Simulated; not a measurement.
Values are calculated unless marked as measured or tabulated.
Problem. Cf7+, configuration [Rn] 5f5 (the NIST ground configuration). Level of theory: Dirac Kohn-Sham, PBE, spin-unpolarised, spherical densities, point nucleus; open shells are shared between the two j in proportion to 2j + 1 (a radial shooting solver on a logarithmic mesh with Libxc functionals).

Spin-orbit splittings of the eigenvalues, e(l+1/2) - e(l-1/2), with zeta = 2 splitting/(2l+1) and mean radii in bohr:

shell  occ.  splitting (eV)  zeta (eV)  <r> j=l-1/2  <r> j=l+1/2
2p        6            5273       3515      0.04099      0.05209
3p        6            1235      823.5       0.1249       0.1448
3d       10           240.5      96.21       0.1244       0.1301
4p        6           332.4      221.6       0.2857       0.3239
4d       10           59.57      23.83       0.3181       0.3292
4f       14           16.34      4.669       0.3129       0.3182
5p        6           85.46      56.98       0.6063       0.6843
5d       10           13.01      5.202       0.7457       0.7710
5f        5           2.195     0.6272       0.9791       0.9963
6p        6               ?          ?        1.312        1.481

Estimate the 6p splitting.

Solution. 18.18 eV (zeta = 12.12 eV).

The run behind this took 0.19 s (wall time) on one thread (processor not recorded).
